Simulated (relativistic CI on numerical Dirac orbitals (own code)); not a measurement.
Cm LXXIII: computed level list

These numbers are calculated, not measured: Dirac-Coulomb-Breit CI, separate exchange-only KLI orbitals for each configuration, model QED (radiative potential, 1s self-energy scaled to tabulated hydrogen-like ionisation energies), unscaled Slater integrals (own radial code, finite nucleus).

Configurations in the expansion (outside the closed core [Ne]): 3s²3p⁶3d⁶, 3s²3p⁵3d⁷, 3s²3p⁴3d⁸, 3s3p⁶3d⁷, 3p⁶3d⁸, 3s3p⁵3d⁸, 3s²3p⁶3d⁵4s, 3s²3p⁶3d⁵4p, 3s²3p⁴3d⁷4s, 3s²3p⁶3d⁵4d, 3s²3p⁵3d⁶4s, 3s²3p⁴3d⁷4p, 3s²3p⁶3d⁵4f, 3s²3p⁴3d⁷4d, 3s²3p⁵3d⁶4p, 3s3p⁵3d⁷4s, 3s²3p⁶3d⁴4s², 3s²3p⁵3d⁶4d, 3s3p⁶3d⁶4s, 3s²3p⁶3d⁵5s, 3p⁶3d⁷4s, 3s²3p⁵3d⁵4s², 3p⁶3d⁷4d, 3s3p⁶3d⁵4s². Levels of other configurations are missing.

The lowest level is 3s²3p⁶3d⁶ ³F4, with 43 % of that term; Hund's rules for 3s²3p⁶3d⁶ give ⁵D with J = 4, of which the calculation keeps J, while another term leads.

```tsv
No.	Configuration	Term	J	E (10³ cm⁻¹)	%	Next component (%)	Landé g	jj configuration (%)
1	3s²3p⁶3d⁶	³F	4	0.0	43	23 ⁵D	1.198	3d5/2^2 (100)
2	3s²3p⁶3d⁶	³P	2	99.0	36	23 ³D	1.212	3d5/2^2 (99)
3	3s²3p⁶3d⁶	³P	0	334.4	59	32 ¹S		3d5/2^2 (99)
4	3s²3p⁶3d⁶	⁵D	4	1866.7	47	23 ³H	1.175	3d3/2^3 3d5/2^3 (99)
5	3s²3p⁶3d⁶	⁵D	3	1868.5	53	30 ³F	1.289	3d3/2^3 3d5/2^3 (99)
6	3s²3p⁶3d⁶	⁵D	1	1928.9	40	32 ³P	1.196	3d3/2^3 3d5/2^3 (99)
7	3s²3p⁶3d⁶	³H	6	1942.2	63	37 ¹I	1.083	3d3/2^3 3d5/2^3 (100)
8	3s²3p⁶3d⁶	³G	5	1949.2	63	37 ³H	1.117	3d3/2^3 3d5/2^3 (100)
9	3s²3p⁶3d⁶	³F	2	2042.3	46	28 ³P	1.000	3d3/2^3 3d5/2^3 (99)
10	3s²3p⁶3d⁶	³D	3	2058.7	35	23 ³G	1.062	3d3/2^3 3d5/2^3 (100)
11	3s²3p⁶3d⁶	³P	0	2154.7	53	41 ¹S		3d3/2^3 3d5/2^3 (98)
12	3s²3p⁶3d⁶	¹G	4	2222.4	50	25 ³F	1.042	3d3/2^3 3d5/2^3 (99)
13	3s²3p⁶3d⁶	³P	1	2244.7	75	20 ³D	1.276	3d3/2^3 3d5/2^3 (100)
14	3s²3p⁶3d⁶	³F	3	2246.3	59	36 ¹F	1.045	3d3/2^3 3d5/2^3 (100)
15	3s²3p⁶3d⁶	¹D	2	2250.1	31	25 ³P	1.105	3d3/2^3 3d5/2^3 (99)
16	3s²3p⁶3d⁶	⁵D	2	3789.1	66	20 ³P	1.400	3d3/2^2 3d5/2^4 (100)
17	3s²3p⁶3d⁶	⁵D	0	3817.7	67	30 ¹S		3d3/2^2 3d5/2^4 (100)
18	3s²3p⁶3d⁶	³H	4	3840.4	42	33 ³F	1.096	3d3/2^2 3d5/2^4 (100)
19	3s²3p⁶3d⁶	⁵D	3	3878.2	38	17 ³G	1.193	3d3/2^2 3d5/2^4 (99)
20	3s²3p⁶3d⁶	³H	5	3885.4	63	37 ³G	1.074	3d3/2^2 3d5/2^4 (100)
21	3s²3p⁶3d⁶	¹I	6	3911.2	63	37 ³H	1.041	3d3/2^2 3d5/2^4 (100)
22	3s²3p⁶3d⁶	³F	3	3976.9	42	35 ³G	0.980	3d3/2^2 3d5/2^4 (100)
23	3s²3p⁶3d⁶	³D	1	3992.2	51	37 ³P	0.965	3d3/2^2 3d5/2^4 (99)
24	3s²3p⁶3d⁶	¹G	4	4004.5	48	40 ³G	1.025	3d3/2^2 3d5/2^4 (100)
25	3s²3p⁶3d⁶	³F	2	4030.8	35	31 ³P	1.039	3d3/2^2 3d5/2^4 (99)
26	3s²3p⁶3d⁶	³F	2	4172.1	63	22 ³P	0.895	3d3/2^2 3d5/2^4 (99)
27	3s²3p⁶3d⁶	³F	4	4228.4	63	33 ¹G	1.145	3d3/2^2 3d5/2^4 (100)
28	3s²3p⁶3d⁶	¹D	2	4420.4	71	13 ³P	1.031	3d3/2^2 3d5/2^4 (99)
29	3s²3p⁶3d⁶	¹S	0	4637.6	76	23 ³P		3d3/2^2 3d5/2^4 (99)
30	3s²3p⁵3d⁷	⁵G°	6	5573.6	56	38 ³H°	1.230	3p3/2^3 3d5/2^3 (99)
```

Energies count from the lowest computed level; ° marks odd parity. Filled j subshells are mostly left out of the jj labels.

The mean weight of the leading LS term, summed over parents, in these 30 levels is 53 %, and that of the leading jj configuration (from the same eigenvectors) 99 %, so jj coupling describes them better and the LS labels are nominal.

At this charge energies of transitions that change n are usually good to better than 1 %, and those within a shell (Δn = 0) to a few per cent.

LS names give the leading component of a level, which can be under half, so a name can repeat, a term be missing and a line seem to break the LS rules.

Run time: the calculation behind this took 24 s of wall time on one thread (processor not recorded).
